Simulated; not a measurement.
Born–Oppenheimer molecular dynamics of F₂GeH₂ (5 atoms, charge 0, multiplicity 1). It starts at the highest image of a converged band. Of that band: Neighbouring images differ by up to 1.2 eV, so the band resolves the path poorly. A vibrational analysis at the climbing image gives one clearly imaginary mode, 1191i cm⁻¹: a first-order saddle point.

Level of theory: RKS r2SCAN-D4/def2-SVP.

```json
{
 "ensemble": "NVE (velocity Verlet)",
 "time step": "0.5 fs",
 "steps asked": "200",
 "starting velocities drawn for": "100 K",
 "seed": "11188"
}
```

Frames 2.5 fs apart, positions in Å.

Velocities at 50 fs (Å/ps):

```
Ge -5.46 0.13 -0.68
H 41.33 -18.55 -33.10
F 16.34 -2.26 2.12
H -10.79 22.72 0.38
F 2.92 1.54 2.22
```

```xyz
5
Properties=species:S:1:pos:R:3 time_fs=50 energy_less_start_eV=-0.562 T=1546
Ge -0.444 0.119 0.355
H 3.151 -0.325 0.342
F 2.242 -0.073 0.430
H 0.274 1.038 -0.728
F -0.592 -1.368 -0.586
5
Properties=species:S:1:pos:R:3 time_fs=52.5 energy_less_start_eV=-0.524 T=1451
Ge -0.457 0.119 0.354
H 3.197 -0.357 0.265
F 2.286 -0.079 0.435
H 0.243 1.093 -0.735
F -0.584 -1.364 -0.581
5
Properties=species:S:1:pos:R:3 time_fs=55 energy_less_start_eV=-0.531 T=1470
Ge -0.470 0.119 0.353
H 3.148 -0.366 0.202
F 2.334 -0.087 0.440
H 0.199 1.133 -0.752
F -0.576 -1.360 -0.577
5
Properties=species:S:1:pos:R:3 time_fs=57.5 energy_less_start_eV=-0.568 T=1561
Ge -0.483 0.120 0.352
H 3.176 -0.408 0.108
F 2.377 -0.093 0.446
H 0.139 1.149 -0.769
F -0.568 -1.356 -0.573
5
Properties=species:S:1:pos:R:3 time_fs=60 energy_less_start_eV=-0.510 T=1416
Ge -0.496 0.122 0.351
H 3.213 -0.456 0.008
F 2.420 -0.099 0.453
H 0.067 1.140 -0.785
F -0.560 -1.353 -0.571
5
Properties=species:S:1:pos:R:3 time_fs=62.5 energy_less_start_eV=-0.585 T=1606
Ge -0.509 0.124 0.350
H 3.146 -0.462 -0.041
F 2.467 -0.107 0.458
H -0.012 1.114 -0.806
F -0.551 -1.351 -0.571
5
Properties=species:S:1:pos:R:3 time_fs=65 energy_less_start_eV=-0.576 T=1584
Ge -0.521 0.126 0.351
H 3.095 -0.483 -0.116
F 2.512 -0.114 0.464
H -0.091 1.083 -0.842
F -0.542 -1.350 -0.572
5
Properties=species:S:1:pos:R:3 time_fs=67.5 energy_less_start_eV=-0.534 T=1478
Ge -0.533 0.129 0.352
H 3.085 -0.532 -0.234
F 2.554 -0.119 0.472
H -0.165 1.059 -0.895
F -0.533 -1.350 -0.575
5
Properties=species:S:1:pos:R:3 time_fs=70 energy_less_start_eV=-0.581 T=1595
Ge -0.545 0.132 0.353
H 3.008 -0.533 -0.269
F 2.599 -0.127 0.476
H -0.236 1.040 -0.955
F -0.524 -1.352 -0.578
5
Properties=species:S:1:pos:R:3 time_fs=72.5 energy_less_start_eV=-0.522 T=1448
Ge -0.557 0.135 0.354
H 2.906 -0.520 -0.279
F 2.643 -0.136 0.479
H -0.306 1.024 -1.005
F -0.515 -1.355 -0.581
5
Properties=species:S:1:pos:R:3 time_fs=75 energy_less_start_eV=-0.514 T=1423
Ge -0.569 0.138 0.354
H 2.832 -0.549 -0.371
F 2.686 -0.142 0.485
H -0.378 1.008 -1.030
F -0.506 -1.359 -0.584
5
Properties=species:S:1:pos:R:3 time_fs=77.5 energy_less_start_eV=-0.482 T=1343
Ge -0.580 0.141 0.355
H 2.749 -0.547 -0.393
F 2.728 -0.150 0.488
H -0.449 0.993 -1.027
F -0.496 -1.363 -0.587
```

Of the whole run (100 fs, mean temperature of the second half 1320 K): The conserved energy stayed within 0.31 meV per atom of its start (net change -0.042 meV per atom), so the integration is sound. The kinetic energy rose, since the run started high on the potential surface and went downhill. It ends in pieces (FGeH + FH), so much of that is their flight and rotation, not heat. A run of 0.1 ps of so small a system gives no equilibrium averages. The orbitals stay closed-shell, which can raise the energy where a bond breaks towards radicals; this wasn't checked here.

Time of the run: 8.6 min on 1 thread of Intel(R) Xeon(R) Platinum 8488C (Sapphire Rapids), on a shared host, peak memory 0.14 GiB.
